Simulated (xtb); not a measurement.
CH7Si2, doublet, geometry from GFN2-xTB.

The xtb input:
```
$ xtb mol.xyz --gfn 1 --chrg 0 --uhf 1 --json

# file mol.xyz
10

Si     1.59988694     0.34736675     0.04848937
C      0.09882935    -0.73051698    -0.37843236
Si    -1.55306880     0.00925851     0.19494587
H      2.87402570    -0.30575813    -0.24574037
H      1.52258239     1.68412327    -0.53094802
H      0.06994554    -0.88620874    -1.45955576
H      0.22570188    -1.71786266     0.06658803
H     -2.66919782    -0.85524983    -0.20323662
H     -1.73717387     1.32711411    -0.41750382
H     -1.53431394     0.14419024     1.65289750
```

**Question.** What dipole moment does GFN1-xTB (xtb) give?

**Answer.** 1.41 D

**Question.** What total energy does GFN1-xTB give?

**Answer.** -9.5059 Eh

**Question.** What is the computed partial charges in atom order (GFN1-xTB)?

**Answer.** Si1 0.15, C2 -0.23, Si3 0.25, H4 -0.06, H5 -0.06, H6 0.08, H7 0.08, H8 -0.07, H9 -0.07, H10 -0.07
